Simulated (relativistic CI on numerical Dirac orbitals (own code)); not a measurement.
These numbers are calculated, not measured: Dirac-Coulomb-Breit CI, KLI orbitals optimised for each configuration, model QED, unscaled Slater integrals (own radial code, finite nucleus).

Configurations in the expansion (outside the closed core [Ar] 3d10): 4s²4p⁶4d⁵, 4s²4p⁶4d⁴4f, 4s²4p⁵4d⁶, 4s²4p⁵4d⁵4f, 4s4p⁶4d⁶, 4s4p⁶4d⁵4f, 4s²4p⁶4d⁴5s, 4s²4p⁶4d³4f5s, 4s²4p⁶4d⁴5p, 4s²4p⁶4d⁴5d, 4s²4p⁵4d⁵5s, 4p⁶4d⁶4f, 4s²4p⁶4d⁴5f, 4s4p⁶4d⁴4f5s, 4s²4p⁶4d³5s5p, 4s²4p⁶4d⁴5g, 4s²4p⁶4d⁴6s, 4p⁶4d⁷, 4p⁵4d⁸, 4p⁵4d⁷4f, 4s²4p⁶4d³5s², 4s²4p⁶4d²4f5s², 4s²4p⁵4d³4f5s², 4s4p⁶4d³4f5s². Double excitations out of closed p, d and f shells are left out; levels of such configurations are missing from the list, as are those of other unlisted configurations, and high levels can miss mixing partners. These lack a partner that the ground configuration has and come out too high: 4s²4p⁵4d⁵5s.

At this charge energies of transitions that change n are usually good to better than 1 %, and those within a shell (Δn = 0) to a few per cent.

Outline of the computed level scheme of Pa LI. Lowest level of each configuration: 4s²4p⁶4d⁵ ²D5/2 at 0.000 eV; 4s²4p⁶4d⁴4f ⁴G°5/2 at 270.484 eV; 4s²4p⁵4d⁶ ⁴G°11/2 at 280.212 eV.

Some strong electric-dipole decays among the lowest 45 levels: 4s²4p⁵4d⁶ ²D°5/2 → 4s²4p⁶4d⁵ ²D5/2 (3.4e+11 s⁻¹); 4s²4p⁵4d⁶ ⁴D°7/2 → 4s²4p⁶4d⁵ ²D5/2 (2.4e+10 s⁻¹); 4s²4p⁵4d⁶ ⁴G°11/2 → 4s²4p⁶4d⁵ ²H11/2 (8.4e+09 s⁻¹); 4s²4p⁵4d⁶ ⁴F°9/2 → 4s²4p⁶4d⁵ ⁴G7/2 (6.3e+09 s⁻¹); 4s²4p⁵4d⁶ ⁴F°9/2 → 4s²4p⁶4d⁵ ²H11/2 (5.3e+09 s⁻¹); 4s²4p⁵4d⁶ ⁴G°11/2 → 4s²4p⁶4d⁵ ²G9/2 (5.0e+09 s⁻¹).

LS names give the leading component of a level, which can be under half, so a name can repeat, a term be missing and a line seem to break the LS rules.

Run time: the run behind this needed 14 s of wall time on one thread of Intel Xeon Platinum 8488C (Sapphire Rapids). The host was shared, so the time is rough.
